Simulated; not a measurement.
Reactions of FH$_{3}$MgOSi (`[F][Mg][O][SiH3]`).

Gas-phase electronic energies from the program, PBE0-D4/def2-TZVP geometries. CCSD(T)/CBS is the MP2 limit (def2-TZVPP, def2-QZVPP) plus CCSD(T) − MP2 in def2-TZVPP, frozen cores. This one scheme is used for every species, atoms too. DFT in def2-TZVPP. No spin–orbit coupling; open shells (•) take unrestricted orbitals. Spin–orbit coupling would lower the free atoms: a little for F, O, Si. Bonds to Mg, Zn are less sure, by a few kJ/mol each and by 10 to 20 or more in all where they break to atoms, as the def2 sets lack core-valence functions. Scalar relativity is left out up to krypton. One conformer a species, not always the lowest.

| reaction | PBE0-D4 (eV) | PBE-D4 (eV) | B2PLYP (eV) | r2SCAN-D4 (eV) | CCSD(T)/CBS(def2) (eV) |
| --- | --- | --- | --- | --- | --- |
| `[F][Mg][O][SiH3]` + `[SiH3]N[SiH3]` → `[SiH3][O][Mg][N]([SiH3])[SiH3]` + H–F | 0.82 | 0.85 | 0.94 | 0.87 | 0.75 |
| `[F][Mg][O][SiH3]` + `C[O][Al]([OH])[OH]` → `C[O][Al]([OH])[O][SiH3]` + `[OH][Mg][F]` | 0.12 | 0.13 | 0.12 | 0.12 | 0.14 |
| `[F][Mg][O][SiH3]` → F• + 3 H• + Mg (atom) + O• + Si• | 23.64 | 24.08 | 23.97 | 24.33 | 24.58 |
| `[F][Mg][O][SiH3]` → `[OH][Mg][F]` + `[SiH2]` | 3.71 | 3.58 | 3.68 | 3.88 | 3.71 |
| `[F][Mg][O][SiH3]` + `CC(C)C(C)C` → `C[CH](C)[Mg][F]` + `CC(C)O[SiH3]` | 2.19 | 2.07 | 2.25 | 2.29 | 2.38 |
| `[F][Mg][O][SiH3]` + `C[CH2][ZnH]` → `[CH3][Mg][F]` + `[SiH3]O[CH2][ZnH]` | 2.12 | 2.01 | 2.20 | 2.20 | 2.25 |
| `[F][Mg][O][SiH3]` + `COCS` → `COCS[SiH3]` + `[OH][Mg][F]` | 0.55 | 0.50 | 0.72 | 0.62 | 0.67 |
| `[F][Mg][O][SiH3]` + `OC(O)[SiH3]` → `OC([SiH3])O[SiH3]` + `[OH][Mg][F]` | 0.37 | 0.34 | 0.39 | 0.37 | 0.39 |
| `[F][Mg][O][SiH3]` + H₂ → `[MgH][O][SiH3]` + H–F | 1.48 | 1.53 | 1.62 | 1.64 | 1.60 |
| `[F][Mg][O][SiH3]` + HCl → `[F][Mg][Cl]` + `O[SiH3]` | -0.53 | -0.50 | -0.46 | -0.50 | -0.42 |

Largest T1 diagnostic: 0.014, for `[SiH2]`.

Wall-clock times of runs on species here (2 to 20 atoms): PBE-D4/def2-TZVPP single point (23 runs), 0.1 to 6 s each on 2 to 4 threads, plus one NVIDIA H100 GPU for 3 of the runs; PBE0-D4/def2-TZVP vibrational analysis (19 runs), 0.15 s to 4.1 min each on 2 to 4 threads, plus one NVIDIA H100 GPU for 2 of the runs. They ran on various AMD EPYC and Arm Neoverse processors (where recorded). Some hosts and some GPUs were shared with other jobs. The program was a development build.
